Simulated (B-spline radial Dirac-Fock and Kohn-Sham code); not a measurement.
## Auger decay of the N1 hole in Th

System: neutral thorium, [Rn] 6d2 7s2.

These are calculated numbers from a B-spline atomic structure program; the model is independent-particle radiative and Coulomb Auger rates from relativistic LDA hole-state orbitals, with Dirac-Fock energies. Kinetic energies are configuration averages from the vacuum level; the two-hole energies are estimated from single-hole states.

```
transition  kinetic energy (eV)  width (meV)  share (%)
   N1-N3O1                32.15          835        5.9
   N1-N2O4                36.95         1290        9.1
   N1-N2O5                44.00         2040       14.4
   N1-N2P1                92.63          186        1.3
   N1-N3O2                95.39         1020        7.2
   N1-N2P2                114.0          152        1.1
   N1-N2P3                122.9          223        1.6
   N1-N3O3                143.9          950        6.7
   N1-N3O4                240.6          832        5.9
   N1-N3O5                248.0         1040        7.4
   N1-N4O1                286.7          324        2.3
   N1-N3P1                296.5          164        1.2
   N1-N3P2                317.7          167        1.2
   N1-N5O1                324.5          452        3.2
   N1-N3P3                326.8          156        1.1
   N1-N5O2                387.8          177        1.3
   N1-N5O3                436.1          137        1.0
   N1-N6N6                602.4          168        1.2
   N1-N6N7                610.7          318        2.2
   N1-N7N7                621.0          277        2.0
   N1-N6O1                660.9          381        2.7
   N1-N7O1                670.2          493        3.5
   N1-N6O3                772.4          233        1.6
   N1-N7O3                781.8          242        1.7
```

Coster-Kronig rates are the weakest part of this model and often come out 1.5 to 2.5 times too large. The listed channels hold 87 % of the non-radiative rate. Summed by principal shells, of 14.2 eV in all: NNO 77.9 %, NNP 10.7 %, NNN 8.0 %, NOO 2.2 %, NNQ 0.6 %, NOP 0.5 %.
